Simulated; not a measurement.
Reactions of `N=CC[TeH]`.

Isolated molecules relaxed with PBE0-D4/def2-TZVP; ΔE leaves out vibrations. CCSD(T)/CBS adds triple-zeta CCSD(T) − MP2 to the extrapolated MP2 energy (def2 sets, frozen cores). This one scheme is used for every species, atoms too. For atomizations the MP2-based limit and the directly extrapolated one differ by several kJ/mol either way, and by 10 to 25 for some Ge, Se and Sn compounds, so smaller differences from it don't rank the levels. Functionals use def2-TZVPP. No spin–orbit coupling; open shells (•) take unrestricted orbitals. Spin–orbit coupling would lower the free atoms: a little for C; strongly for Te. def2 core potentials past Kr. Bonds to As, Se, Te are less sure, by a few kJ/mol each and by 10 to 20 or more in all where they break to atoms, as the def2 sets lack core-valence functions. Scalar relativity is left out up to krypton. Each species was taken in one conformer, which may not be the lowest.

```csv
reaction,ωB97X-V (eV),r2SCAN-D4 (eV),MP2/CBS(def2) (eV)
`N=CC[TeH]` + `C[SiH](N)S` → `C[SiH](N)[TeH]` + `N=CCS`,0.22,0.26,0.27
`N=CC[TeH]` + NH₃ → `N=CCN` + H₂Te,0.30,0.38,0.58
`N=CC[TeH]` + `C[Se]P` → `P[TeH]` + `C[Se]CC=N`,-0.08,-0.06,-0.06
`N=CC[TeH]` → `C=C(N)[TeH]`,0.12,0.05,0.06
`N=CC[TeH]` + `N[AsH2]` → `N[AsH][TeH]` + `CC=N`,-0.99,-1.09,-1.01
`N=CC[TeH]` → 2 C• + 5 H• + N• + Te•,33.08,32.94,33.53
`N=CC[TeH]` + `C[SiH2]N` → `N[SiH2]C[TeH]` + `CC=N`,-0.02,0.00,-0.03
`N=CC[TeH]` → `C=NC[TeH]`,0.40,0.35,0.40
`N=CC[TeH]` + `BNC` → `BNC[TeH]` + `CC=N`,0.02,0.01,0.04
`N=CC[TeH]` + H₂O → `N=CCO` + H₂Te,0.32,0.37,0.68
```

(1) Give the CCSD(T)/CBS values in the same order. (Best estimate.)

Largest T1 diagnostic: 0.012, for `BNC`.

Answers

(1) Computed: 0.26, 0.47, -0.06, 0.12, -0.99, 33.12, -0.04, 0.39, 0.03, 0.54 eV.

Wall-clock times of runs on species here (3 to 12 atoms): PBE0-D4/def2-TZVPP single point (21 runs), 0.2 to 3.9 s each; wB97X-V/def2-TZVPP single point (21 runs), 0.5 to 12 s each; PBE0-D4/def2-TZVP relaxation (21 runs), 0.8 to 92 s each; PBE0-D4/def2-TZVP vibrational analysis (15 runs), 0.8 s to 2.4 min each. They ran on 2 to 4 threads of various AMD EPYC, Arm Neoverse and Intel Xeon processors (where recorded). Some hosts were shared, so the times are rough. The program was a development build.
